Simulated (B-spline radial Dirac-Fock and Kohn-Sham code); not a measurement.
# Photoabsorption cross section of Be³⁺ by shell

System: the Be³⁺ ion, 1s1.

Input file task.json (cfg lists n, l and occupation; rrms is the nuclear radius in fm):

```json
{"items": [{
  "Z": 4,
  "q": 3,
  "cfg": [[1, 0, 1]],
  "A": 9,
  "rrms": 2.519,
  "do": ["binding", "quiet", "photo", "scan"],
  "hv": [42.3, 48.3, 65.7, 226.0, 240.0, 296.0, 403.0, 482.0, 1050.0, 5400.0, 6180.0, 6950.0, 8780.0, 9150.0, 9430.0, 11900.0, 17000.0, 22900.0, 91200.0, 92900.0, 94800.0, 95800.0, 101000.0, 111000.0]
}]}
```

Run with: `python xray_run.py task.json out`

The computed values come from an atomic code on a B-spline grid: relativistic photoionisation of the one electron in the potential of the finite nucleus, all multipoles.

Computed thresholds (eV): K 217.7.

```tsv
photon energy (eV)	total (b)	K (%)
226	356500	100.0
240	303400	100.0
296	171400	100.0
403	72490	100.0
482	43540	100.0
1050	4380	100.0
5400	25.58	100.0
6180	16.50	100.0
6950	11.25	100.0
8780	5.230	100.0
9150	4.566	100.0
9430	4.135	100.0
11900	1.917	100.0
17000	0.5858	100.0
22900	0.2163	100.0
91200	0.002060	100.0
92900	0.001936	100.0
94800	0.001809	100.0
95800	0.001746	100.0
101000	0.001463	100.0
111000	0.001066	100.0
```

**Question.** With what power of the photon energy does the total fall between 101000 and 111000 eV?

**Answer.** As E^-3.35. The non-relativistic Born limit for an s electron far above threshold is E^-3.5; near threshold and at relativistic energies the fall is slower.

Run: 0.63 s of CPU time on 1 thread of Intel(R) Xeon(R) 6975P-C (shared host), peak memory 0.26 GiB.
